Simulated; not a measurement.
Reactions of Al₂FH₇Si₂, SMILES `[F][AlH][SiH2][SiH2][AlH2]`.

Program: an electronic-structure code. Geometries: PBE0-D4/def2-TZVP. ΔE: electronic, gas phase. CCSD(T)/CBS is the MP2 limit (def2-TZVPP, def2-QZVPP) plus CCSD(T) − MP2 in def2-TZVPP, frozen cores. This one scheme is used for every species. Functionals use def2-TZVPP. For Ga, Ge outer-core shells are correlated without core-valence functions, which leaves a few kJ/mol of doubt a bond. Scalar relativity is left out up to krypton. One conformer a species, not always the lowest. Close contacts that the SMILES don't draw, and that count in the energies: Al···F 1.96 Å in `[F][AlH][SiH2][SiH2][AlH2]`; H···Al 2.01 Å in `[AlH2][SiH2][SiH2][SiH3]`.

```
                                                                                     reaction  PBE0-D4 (kcal/mol)  CCSD(T)/CBS(def2) (kcal/mol)
                       `[F][AlH][SiH2][SiH2][AlH2]` + H₂ → `[AlH2][SiH2][SiH3]` + `[F][AlH2]`                14.6                          12.6
                      `[F][AlH][SiH2][SiH2][AlH2]` + H₂O → `O[SiH2][AlH][F]` + `[AlH2][SiH3]`                 5.6                           2.7
                   `[F][AlH][SiH2][SiH2][AlH2]` + `BC` → `CB[SiH2][SiH2][AlH2]` + `[F][AlH2]`                18.6                          18.5
               `[F][AlH][SiH2][SiH2][AlH2]` + SiH₄ → `[AlH2][SiH2][SiH2][SiH3]` + `[F][AlH2]`                11.8                          12.9
`[F][AlH][SiH2][SiH2][AlH2]` + `[GaH2][GeH3]` → `[F][AlH][GeH3]` + `[AlH2][SiH2][SiH2][GaH2]`                12.1                          12.0
  `[F][AlH][SiH2][SiH2][AlH2]` + `C#[C][GaH2]` → `[AlH2][SiH2][SiH2][GaH2]` + `C#[C][AlH][F]`                 5.1                           5.0
    `[F][AlH][SiH2][SiH2][AlH2]` + `FC[SiH3]` → `F[CH2][AlH][F]` + `[AlH2][SiH2][SiH2][SiH3]`                12.0                          13.4
       `[F][AlH][SiH2][SiH2][AlH2]` + `N[SiH3]` → `[F][AlH][NH][SiH3]` + `[AlH2][SiH2][SiH3]`                -5.9                          -9.5
  `[F][AlH][SiH2][SiH2][AlH2]` + `O[BH][GaH2]` → `O[BH][AlH][F]` + `[AlH2][SiH2][SiH2][GaH2]`                13.3                          13.4
            `[F][AlH][SiH2][SiH2][AlH2]` + `CCCl` → `[F][AlH][CH2]CCl` + `[AlH2][SiH2][SiH3]`                20.2                          18.3
```

Largest T1 diagnostic: 0.014, for `O[BH][GaH2]`.

Wall times of runs on species here (2 to 15 atoms): PBE0-D4/def2-TZVPP single point (24 runs), 0.05 to 7.5 s each; PBE0-D4/def2-TZVP relaxation (24 runs), 0.15 s to 3.2 min each; MP2/def2-QZVPP single point (17 runs), 4.2 to 54 s each; PBE0-D4/def2-TZVP vibrational analysis (24 runs), 0.15 s to 5.3 min each. They ran on 2 to 4 threads of various AMD EPYC, Arm Neoverse and Intel Xeon processors (where recorded). Some hosts were shared with other jobs. The program was a development build.
